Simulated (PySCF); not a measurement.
Can point charges reproduce the dipole moment of `N#CC#CCCCl`?

Coordinates (GFN2-xTB, Å) and charges (e) from the PBE0/pcSseg-1 density (PySCF):

```json
{"atom": "N1", "x": "4.320", "y": "-0.391", "z": "0.439", "Mulliken": "-0.2170", "IAO": "-0.2051", "Hirshfeld": "-0.1855", "ESP-fitted": "-0.4721"}
{"atom": "C2", "x": "3.201", "y": "-0.154", "z": "0.334", "Mulliken": "-0.1063", "IAO": "+0.1439", "Hirshfeld": "+0.0848", "ESP-fitted": "+0.6111"}
{"atom": "C3", "x": "1.873", "y": "0.124", "z": "0.210", "Mulliken": "+0.0232", "IAO": "-0.0935", "Hirshfeld": "-0.0375", "ESP-fitted": "-0.4392"}
{"atom": "C4", "x": "0.699", "y": "0.383", "z": "0.096", "Mulliken": "+0.1077", "IAO": "+0.0447", "Hirshfeld": "+0.0245", "ESP-fitted": "+0.1391"}
{"atom": "C5", "x": "-0.707", "y": "0.669", "z": "-0.035", "Mulliken": "-0.1758", "IAO": "-0.2803", "Hirshfeld": "-0.0500", "ESP-fitted": "+0.0234"}
{"atom": "C6", "x": "-1.536", "y": "-0.584", "z": "0.239", "Mulliken": "-0.2082", "IAO": "-0.2289", "Hirshfeld": "-0.0204", "ESP-fitted": "-0.2207"}
{"atom": "Cl7", "x": "-3.276", "y": "-0.213", "z": "0.072", "Mulliken": "-0.1428", "IAO": "-0.1021", "Hirshfeld": "-0.0605", "ESP-fitted": "-0.1487"}
{"atom": "H8", "x": "-0.907", "y": "1.032", "z": "-1.047", "Mulliken": "+0.1814", "IAO": "+0.1877", "Hirshfeld": "+0.0668", "ESP-fitted": "+0.0910"}
{"atom": "H9", "x": "-0.981", "y": "1.458", "z": "0.672", "Mulliken": "+0.1814", "IAO": "+0.1877", "Hirshfeld": "+0.0668", "ESP-fitted": "+0.0919"}
{"atom": "H10", "x": "-1.378", "y": "-0.946", "z": "1.255", "Mulliken": "+0.1782", "IAO": "+0.1730", "Hirshfeld": "+0.0554", "ESP-fitted": "+0.1629"}
{"atom": "H11", "x": "-1.303", "y": "-1.374", "z": "-0.475", "Mulliken": "+0.1782", "IAO": "+0.1730", "Hirshfeld": "+0.0554", "ESP-fitted": "+0.1612"}
```

Q: Compute μ = Σ q r for each scheme (1 e·Å = 4.803 D) and compare with the dipole of the full density.

A: The full density gives (-2.96, 0.58, -0.27) D, 3.03 D in size; dipole vectors point from the negative to the positive end.

```
    scheme     μx    μy     μz  size (D)  share of the full size (%)  angle to the full dipole (°)
  Mulliken  -5.13  1.05  -0.47      5.25                         173                             1
       IAO  -2.42  0.47  -0.22      2.47                          82                             0
 Hirshfeld  -2.85  0.45  -0.23      2.89                          95                             2
ESP-fitted  -2.91  0.57  -0.25      2.98                          98                             0
```

Q: Which set comes closest?

A: Length of the difference vector: ESP-fitted 0.05 D, Hirshfeld 0.18 D, IAO 0.56 D, Mulliken 2.22 D. Closest: ESP-fitted. ESP charges are fitted to the potential around the molecule, whose slowest-falling term is the dipole's. 

Q: What is left for the Hirshfeld atoms' own dipoles?

A: The shares of the density sum to the whole, so what Σ q r misses lies in dipoles about the nuclei. The atomic dipoles sum to (-2.96, 0.58, -0.27) − (-2.85, 0.45, -0.23) = (-0.11, 0.13, -0.04) D, 0.18 D in size.

Q: With the origin at the mean of the coordinates, (0.000, 0.000, 0.160) Å, which are the largest single terms, by size, of the Mulliken dipole along the direction of the full one?

A: N1 +4.51, Cl7 -2.17, C2 +1.62, C6 -1.38, H9 +1.04 D; all 11 atoms together +5.25 D. The single terms depend on the origin, their sum doesn't.

Q: Give the size of the full dipole in other units.

A: 3.03 D = 1.192 au = 0.631 e·Å = 10.11 × 10⁻³⁰ C·m.

The structure is a single GFN2-xTB conformer in the gas phase; no vibrational or solvent corrections.

The run behind these numbers computed NMR shieldings as well. Time: 17 s of wall time; peak memory 0.70 GiB. Hardware: one thread, Arm Neoverse V1 (aarch64), no GPU, shared host.

The values belong to the conformer `[N:1]#[C:2][C:3]#[C:4][CH2:5][CH2:6][Cl:7]`: C4–C5–C6–Cl7 180°.
